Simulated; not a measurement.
Species: Si29H35-F (charge 0, multiplicity 1).

These are PBE-D3(BJ)/def2-SVP values and carry that method's errors. No frequencies were computed at this level.

Input:
```yaml
crystal:
  periodic: [false, false, false]
  atoms:
    - { symbol: F, position_ang: [-3.584666, -3.592388, 0.893561] }
    - { symbol: Si, position_ang: [-2.664227, -2.669227, -0.105769] }
    - { symbol: Si, position_ang: [-4.113071, -1.47242, -1.497853] }
    - { symbol: Si, position_ang: [-2.736456, -0.051186, -2.739057] }
    - { symbol: Si, position_ang: [-1.475208, -1.476427, -4.093806] }
    - { symbol: Si, position_ang: [-0.047506, -2.736656, -2.740424] }
    - { symbol: Si, position_ang: [-1.466401, -4.116029, -1.499695] }
    - { symbol: Si, position_ang: [1.396742, -1.398095, -1.400359] }
    - { symbol: Si, position_ang: [2.732505, 0.053012, -2.731282] }
    - { symbol: Si, position_ang: [4.088581, 1.480279, -1.476423] }
    - { symbol: Si, position_ang: [2.730606, 2.733871, -0.050407] }
    - { symbol: Si, position_ang: [1.475271, 4.090171, -1.475839] }
    - { symbol: Si, position_ang: [0.051107, 2.732433, -2.731715] }
    - { symbol: Si, position_ang: [1.476923, 1.478076, -4.089383] }
    - { symbol: Si, position_ang: [-1.399133, 1.395702, -1.401509] }
    - { symbol: Si, position_ang: [-2.73314, 2.72612, 0.051113] }
    - { symbol: Si, position_ang: [-1.480123, 4.085359, 1.476217] }
    - { symbol: Si, position_ang: [-0.053149, 2.730198, 2.731404] }
    - { symbol: Si, position_ang: [-1.477501, 1.48214, 4.09672] }
    - { symbol: Si, position_ang: [-2.744977, 0.055235, 2.749952] }
    - { symbol: Si, position_ang: [-4.096388, 1.476126, 1.47798] }
    - { symbol: Si, position_ang: [-1.379125, -1.38072, 1.428618] }
    - { symbol: Si, position_ang: [0.057051, -2.741385, 2.753372] }
    - { symbol: Si, position_ang: [1.486197, -1.474615, 4.098334] }
    - { symbol: Si, position_ang: [2.731812, -0.049983, 2.731217] }
    - { symbol: Si, position_ang: [4.086767, -1.475161, 1.475044] }
    - { symbol: Si, position_ang: [2.727364, -2.731849, 0.05289] }
    - { symbol: Si, position_ang: [1.476972, -4.093461, 1.480722] }
    - { symbol: Si, position_ang: [1.39828, 1.398993, 1.397047] }
    - { symbol: Si, position_ang: [0.003354, 0.003996, 0.002743] }
    - { symbol: H, position_ang: [-4.834302, -2.391142, -2.399174] }
    - { symbol: H, position_ang: [-5.214407, -0.793919, -0.808753] }
    - { symbol: H, position_ang: [-3.579873, 0.8177, -3.585594] }
    - { symbol: H, position_ang: [-2.381538, -2.384775, -4.819365] }
    - { symbol: H, position_ang: [-0.789232, -0.789707, -5.190715] }
    - { symbol: H, position_ang: [0.823274, -3.578134, -3.586942] }
    - { symbol: H, position_ang: [-2.385448, -4.835611, -2.402111] }
    - { symbol: H, position_ang: [-0.787122, -5.218853, -0.813688] }
    - { symbol: H, position_ang: [3.576992, -0.818441, -3.575045] }
    - { symbol: H, position_ang: [5.185081, 0.794061, -0.790105] }
    - { symbol: H, position_ang: [4.810455, 2.38887, -2.384786] }
    - { symbol: H, position_ang: [3.574538, 3.577978, 0.820867] }
    - { symbol: H, position_ang: [0.786627, 5.184401, -0.788313] }
    - { symbol: H, position_ang: [2.382532, 4.815112, -2.383037] }
    - { symbol: H, position_ang: [-0.821354, 3.57555, -3.575824] }
    - { symbol: H, position_ang: [0.790948, 0.790979, -5.185623] }
    - { symbol: H, position_ang: [2.384704, 2.386093, -4.812797] }
    - { symbol: H, position_ang: [-3.577652, 3.57009, -0.820272] }
    - { symbol: H, position_ang: [-2.387161, 4.810897, 2.383199] }
    - { symbol: H, position_ang: [-0.792496, 5.179846, 0.787829] }
    - { symbol: H, position_ang: [0.81821, 3.576405, 3.57339] }
    - { symbol: H, position_ang: [-2.3802, 2.392653, 4.822843] }
    - { symbol: H, position_ang: [-0.786156, 0.795872, 5.1904] }
    - { symbol: H, position_ang: [-3.588348, -0.814766, 3.595064] }
    - { symbol: H, position_ang: [-5.194342, 0.792135, 0.790751] }
    - { symbol: H, position_ang: [-4.817969, 2.389341, 2.382989] }
    - { symbol: H, position_ang: [-0.811831, -3.584348, 3.600001] }
    - { symbol: H, position_ang: [0.803198, -0.784182, 5.194631] }
    - { symbol: H, position_ang: [2.399271, -2.377779, 4.820785] }
    - { symbol: H, position_ang: [3.577779, 0.823411, 3.571322] }
    - { symbol: H, position_ang: [4.81495, -2.380751, 2.381329] }
    - { symbol: H, position_ang: [5.179214, -0.787121, 0.783808] }
    - { symbol: H, position_ang: [3.571187, -3.576943, -0.818083] }
    - { symbol: H, position_ang: [0.79153, -5.190397, 0.793301] }
    - { symbol: H, position_ang: [2.39038, -4.816639, 2.384205] }
basis:
  gaussian: { orbitals: def2-svp }
hamiltonian:
  xc: pbe
  dispersion: d3bj
relax:
  max_steps: 150
  f_tol: 0.02
scf:
  lower_state_search: light
```

Output:

```
Functional definition: PBE
7862 factors; their error is unknown
mean field evaluation 1: about -231545.9962 eV, gradient 5.1e1 eV
mean field evaluation 2: about -231531.3727 eV, gradient 1.0e2 eV
mean field evaluation 4: about -231554.1100 eV, gradient 1.4e1 eV
mean field evaluation 8: about -231554.7762 eV, gradient 4.0e-1 eV
mean field evaluation 16: about -231553.8752 eV, gradient 5.4e-3 eV
mean field -231553.87522676 eV, -8509.4479617296 hartree, gradient 5.7e-5 eV, S^2 0.000000; 0 other end points of the search recorded, 0 dependent functions left out
reference -231553.87532450 eV, -8509.4479653214 hartree; 225, 225 occupied and 486, 486 virtual orbitals, 7862 factors
relax step   1: F+E_penalty+E_count = -231559.04653948 eV  Δ(F+E_penalty+E_count) = +0.000e0 eV  max|allowed force component| = 6.142e-1 eV/Å  Δτ_max = 0.0000 Å  (37 SCF iters, accepted)
these checks for a lower state are left out or cut short: starts, cluster_reference, orbital_swaps, neighbouring_geometries, increment
7862 factors; their error is unknown
mean field -231554.65873119 eV, -8509.4767549862 hartree, gradient 2.6e-5 eV, S^2 0.000000; 0 other end points of the search recorded, 0 dependent functions left out
reference -231554.65882862 eV, -8509.4767585669 hartree; 225, 225 occupied and 486, 486 virtual orbitals, 7862 factors
relax step   2: F+E_penalty+E_count = -231559.88805862 eV  Δ(F+E_penalty+E_count) = -8.415e-1 eV  max|allowed force component| = 3.687e-1 eV/Å  Δτ_max = 0.1938 Å  (34 SCF iters, accepted)
these checks for a lower state are left out or cut short: starts, cluster_reference, orbital_swaps, neighbouring_geometries, increment
7862 factors; their error is unknown
mean field evaluation 32: about -231555.5323 eV, gradient 9.5e0 eV
mean field -231554.78410318 eV, -8509.4813623220 hartree, gradient 1.5e-5 eV, S^2 0.000000; 0 other end points of the search recorded, 0 dependent functions left out
reference -231554.78420127 eV, -8509.4813659266 hartree; 225, 225 occupied and 486, 486 virtual orbitals, 7862 factors
relax step   3: F+E_penalty+E_count = -231560.00143928 eV  Δ(F+E_penalty+E_count) = -1.134e-1 eV  max|allowed force component| = 2.652e-1 eV/Å  Δτ_max = 0.1790 Å  (35 SCF iters, accepted)
these checks for a lower state are left out or cut short: starts, cluster_reference, orbital_swaps, neighbouring_geometries, increment
7862 factors; their error is unknown
mean field -231554.79656593 eV, -8509.4818203196 hartree, gradient 2.0e-5 eV, S^2 0.000000; 0 other end points of the search recorded, 0 dependent functions left out
reference -231554.79666379 eV, -8509.4818239159 hartree; 225, 225 occupied and 486, 486 virtual orbitals, 7862 factors
relax step   4: F+E_penalty+E_count = -231560.02084383 eV  Δ(F+E_penalty+E_count) = -1.940e-2 eV  max|allowed force component| = 4.316e-2 eV/Å  Δτ_max = 0.0540 Å  (35 SCF iters, accepted)
these checks for a lower state are left out or cut short: starts, cluster_reference, orbital_swaps, neighbouring_geometries, increment
7862 factors; their error is unknown
mean field -231554.79797020 eV, -8509.4818719256 hartree, gradient 1.9e-5 eV, S^2 0.000000; 0 other end points of the search recorded, 0 dependent functions left out
reference -231554.79806806 eV, -8509.4818755218 hartree; 225, 225 occupied and 486, 486 virtual orbitals, 7862 factors
relax step   5: F+E_penalty+E_count = -231560.02439266 eV  Δ(F+E_penalty+E_count) = -3.549e-3 eV  max|allowed force component| = 8.687e-3 eV/Å  Δτ_max = 0.0184 Å  (35 SCF iters, accepted)
7862 factors; their error is unknown
mean field evaluation 64: about -231555.6970 eV, gradient 1.8e-1 eV
mean field -231554.79797020 eV, -8509.4818719255 hartree, gradient 1.9e-5 eV, S^2 0.000000; 1 other end points of the search recorded, 0 dependent functions left out
reference -231554.79806806 eV, -8509.4818755218 hartree; 225, 225 occupied and 486, 486 virtual orbitals, 7862 factors
Total energy: -231560.02449052 eV, -8509.6739430046 hartree
Atom 0 at    -3.642574    -3.649974     0.988937 Å, force    -0.004021    -0.003780    -0.002971 eV/Å
Atom 1 at    -2.705849    -2.710725    -0.010251 Å, force     0.007186     0.007583    -0.003913 eV/Å
Atom 2 at    -4.083355    -1.468631    -1.470964 Å, force    -0.002547     0.000275     0.000377 eV/Å
Atom 3 at    -2.715812    -0.003113    -2.722950 Å, force     0.002251    -0.003763     0.002453 eV/Å
Atom 4 at    -1.467735    -1.468646    -4.086777 Å, force     0.000632     0.000759    -0.000984 eV/Å
Atom 5 at     0.000448    -2.715066    -2.724253 Å, force    -0.003803     0.002613     0.002422 eV/Å
Atom 6 at    -1.462982    -4.085391    -1.473007 Å, force     0.000132    -0.002989     0.000452 eV/Å
Atom 7 at     1.363216    -1.357182    -1.360717 Å, force    -0.002400     0.008034     0.003535 eV/Å
Atom 8 at     2.724315     0.005110    -2.722935 Å, force     0.001722     0.006536     0.001316 eV/Å
Atom 9 at     4.082924     1.475285    -1.472275 Å, force    -0.000037     0.000438     0.001245 eV/Å
Atom 10 at     2.720944     2.724549    -0.004233 Å, force    -0.000260    -0.000104    -0.007164 eV/Å
Atom 11 at     1.469805     4.084280    -1.472763 Å, force     0.000151    -0.000011     0.001097 eV/Å
Atom 12 at     0.002735     2.723010    -2.724156 Å, force     0.006468     0.001690     0.001328 eV/Å
Atom 13 at     1.473705     1.473774    -4.083064 Å, force    -0.000935    -0.000843    -0.000459 eV/Å
Atom 14 at    -1.358383     1.361687    -1.360983 Å, force     0.008044    -0.002379     0.003554 eV/Å
Atom 15 at    -2.723844     2.719477     0.001481 Å, force    -0.001248     0.000185     0.006859 eV/Å
Atom 16 at    -1.473892     4.080390     1.469781 Å, force     0.001788    -0.000143     0.000413 eV/Å
Atom 17 at    -0.005594     2.719479     2.719629 Å, force    -0.006497     0.000667     0.001187 eV/Å
Atom 18 at    -1.473341     1.468084     4.080228 Å, force     0.000268    -0.000606    -0.002022 eV/Å
Atom 19 at    -2.723865    -0.000689     2.720575 Å, force     0.002637     0.008631    -0.000425 eV/Å
Atom 20 at    -4.083629     1.467799     1.469716 Å, force    -0.002104    -0.003070     0.000559 eV/Å
Atom 21 at    -1.350384    -1.351561     1.359434 Å, force     0.002657     0.002663     0.000779 eV/Å
Atom 22 at     0.001653    -2.721510     2.722962 Å, force     0.008687     0.002323    -0.000679 eV/Å
Atom 23 at     1.471717    -1.470684     4.080991 Å, force    -0.000481     0.000274    -0.001969 eV/Å
Atom 24 at     2.720650    -0.002309     2.718863 Å, force     0.000740    -0.006541     0.001107 eV/Å
Atom 25 at     4.081808    -1.470117     1.468671 Å, force    -0.000213     0.001828     0.000361 eV/Å
Atom 26 at     2.720720    -2.722224     0.002447 Å, force     0.000155    -0.001300     0.006827 eV/Å
Atom 27 at     1.469489    -4.081489     1.471609 Å, force    -0.002968    -0.001982     0.000339 eV/Å
Atom 28 at     1.359877     1.361313     1.357430 Å, force    -0.005966    -0.006007    -0.002369 eV/Å
Atom 29 at     0.004489     0.004465    -0.006797 Å, force    -0.003146    -0.003085    -0.004621 eV/Å
Atom 30 at    -4.708697    -2.440413    -2.444129 Å, force     0.002494     0.001692     0.001916 eV/Å
Atom 31 at    -5.191261    -0.748903    -0.754308 Å, force    -0.002640     0.002416     0.004282 eV/Å
Atom 32 at    -3.591635     0.877267    -3.584663 Å, force    -0.001468    -0.001694    -0.000848 eV/Å
Atom 33 at    -2.440264    -2.442546    -4.710142 Å, force     0.002593     0.002520     0.004099 eV/Å
Atom 34 at    -0.752221    -0.751198    -5.196998 Å, force     0.003097     0.003108    -0.004358 eV/Å
Atom 35 at     0.882216    -3.588777    -3.586681 Å, force    -0.001844    -0.001638    -0.000795 eV/Å
Atom 36 at    -2.435117    -4.710237    -2.446162 Å, force     0.001814     0.002509     0.001940 eV/Å
Atom 37 at    -0.742187    -5.193734    -0.758113 Å, force     0.002644    -0.002525     0.004194 eV/Å
Atom 38 at     3.590929    -0.881682    -3.587632 Å, force    -0.001648     0.001460    -0.000181 eV/Å
Atom 39 at     5.198559     0.763276    -0.759091 Å, force     0.005147    -0.003133     0.002888 eV/Å
Atom 40 at     4.702205     2.449371    -2.447571 Å, force    -0.003738    -0.003554     0.003623 eV/Å
Atom 41 at     3.585422     3.590529     0.883642 Å, force    -0.002115    -0.002098    -0.001640 eV/Å
Atom 42 at     0.754854     5.198118    -0.759702 Å, force    -0.002985     0.005189     0.002805 eV/Å
Atom 43 at     2.443088     4.705973    -2.447312 Å, force    -0.003472    -0.003873     0.003619 eV/Å
Atom 44 at    -0.884863     3.588113    -3.589546 Å, force     0.001521    -0.001697    -0.000204 eV/Å
Atom 45 at     0.762232     0.760923    -5.199244 Å, force    -0.003284    -0.003424    -0.006339 eV/Å
Atom 46 at     2.447903     2.449050    -4.702205 Å, force    -0.003764    -0.003690     0.003888 eV/Å
Atom 47 at    -3.588623     3.583293    -0.888059 Å, force     0.000576    -0.000944     0.001324 eV/Å
Atom 48 at    -2.448043     4.700852     2.444226 Å, force     0.002796    -0.003633    -0.004489 eV/Å
Atom 49 at    -0.760763     5.195199     0.756463 Å, force     0.003170     0.005429    -0.003072 eV/Å
Atom 50 at     0.881445     3.585385     3.585093 Å, force    -0.000961    -0.001617    -0.002211 eV/Å
Atom 51 at    -2.445374     2.443457     4.702520 Å, force     0.002606    -0.003981    -0.003319 eV/Å
Atom 52 at    -0.758151     0.754106     5.193214 Å, force     0.003331    -0.002660     0.006095 eV/Å
Atom 53 at    -3.583459    -0.894280     3.583534 Å, force     0.000158     0.000273    -0.002280 eV/Å
Atom 54 at    -5.197615     0.754863     0.754937 Å, force    -0.004984    -0.001006    -0.001883 eV/Å
Atom 55 at    -4.705184     2.442011     2.443376 Å, force     0.004970    -0.002736    -0.004039 eV/Å
Atom 56 at    -0.891143    -3.581084     3.586749 Å, force     0.000250     0.000096    -0.002245 eV/Å
Atom 57 at     0.759812    -0.756274     5.195800 Å, force    -0.002847     0.003351     0.005895 eV/Å
Atom 58 at     2.448279    -2.443078     4.700897 Å, force    -0.004060     0.002723    -0.003242 eV/Å
Atom 59 at     3.586437     0.885980     3.583163 Å, force    -0.001618    -0.001060    -0.002191 eV/Å
Atom 60 at     4.704654    -2.442680     2.443168 Å, force    -0.003749     0.002747    -0.004472 eV/Å
Atom 61 at     5.194810    -0.756271     0.753250 Å, force     0.005588     0.003124    -0.003000 eV/Å
Atom 62 at     3.584577    -3.587422    -0.886653 Å, force    -0.000922     0.000606     0.001287 eV/Å
Atom 63 at     0.755676    -5.195016     0.756987 Å, force    -0.000917    -0.005133    -0.001692 eV/Å
Atom 64 at     2.444148    -4.703567     2.444466 Å, force    -0.002632     0.004956    -0.003986 eV/Å
Dipole moment:     0.181720     0.182037    -0.112954 e Å
```

Cost: around 15 core-minutes (rough).
